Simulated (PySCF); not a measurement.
One group Y is varied and pulled off as a radical: Y-Sn(OCH3)3. All species are isolated molecules in the gas phase. Each species was relaxed from one start; no search for lower structures was made at this level. In the def2 sets, heavy atoms carry core potentials. Strings in code marks are SMILES.

Method: CAM-B3LYP-D3(BJ)/def2-SVP // PBE0-D3(BJ)/def2-SVP run with PySCF. Excitations are Tamm–Dancoff values on a coarser integration grid. The basis has no diffuse functions, so Rydberg states are missing or too high.

```json
[
 {"species": "Y = methyl", "T1 excitation (TDA) (eV)": "[?]", "S1–T1 gap (TDA) (eV)": "[?]"},
 {"species": "Y = ethyl (`C[CH2][Sn]([O]C)([O]C)[O]C`)", "T1 excitation (TDA) (eV)": "5.18", "S1–T1 gap (TDA) (eV)": "0.65"},
 {"species": "Y = vinyl (`C=[CH][Sn]([O]C)([O]C)[O]C`)", "T1 excitation (TDA) (eV)": "4.30", "S1–T1 gap (TDA) (eV)": "1.45"},
 {"species": "Y = 2,2,2-trifluoroethyl", "T1 excitation (TDA) (eV)": "5.14", "S1–T1 gap (TDA) (eV)": "0.52"}
]
```

Problem. What belongs in the gaps?

Solution. 
- Y = methyl, T1 excitation (TDA) (eV): 5.28
- Y = methyl, S1–T1 gap (TDA) (eV): 0.55
